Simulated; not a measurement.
Isolated molecules relaxed with PBE0-D4/def2-TZVP; ΔE leaves out vibrations. CBS: MP2 limit from def2 TZ/QZ plus the TZ coupled-cluster correction, frozen cores. Functionals use def2-TZVPP. B3LYP here is the variant with VWN-RPA as its local correlation; programs differ in this. HSE06 is defined as in plane-wave codes. def2 core potentials past Kr. For In, Te outer-core shells are correlated without core-valence functions, which leaves a few kJ/mol of doubt a bond. Each species was taken in one conformer, which may not be the lowest.

Consider the redistribution: `[CH3][In]([NH2])[NH2]` + `OB(O)[TeH]` → `[CH3][In]([NH2])[OH]` + `NB(O)[TeH]`.

```json
{"level": "HSE06-D4", "ΔE (kcal/mol)": "-1.2"}
{"level": "B3LYP", "ΔE (kcal/mol)": "-1.8"}
```

What does CCSD(T)/CBS give? (Best estimate.)

Computed: -1.4 kcal/mol. The listed levels differ from it by 0.2, -0.4 kcal/mol.

Largest T1 diagnostic among the species: 0.015.

Leaving LDA and LC-ωPBE aside and taking each functional with its dispersion term where it has one, the values, not all of them listed here, spread over 1.5 kcal/mol, from BLYP-D4 to r2SCAN0-D4. LDA lies +0.9 kcal/mol from PBE without D4.

CCSD(T)/CBS has its own doubt, a few kJ/mol and more with outer-core shells, so smaller differences from it don't rank the levels.

Wall-clock times of runs on species here (7 to 11 atoms): BLYP-D4/def2-TZVPP single point (4 runs), 1.4 to 3.4 s each; CCSD(T)/def2-TZVPP single point (4 runs), 1.7 to 11 min each. They ran on 2 to 4 threads of AMD EPYC 7R43 or Arm Neoverse V2 (where recorded). Some hosts were shared, and the program was a development build.
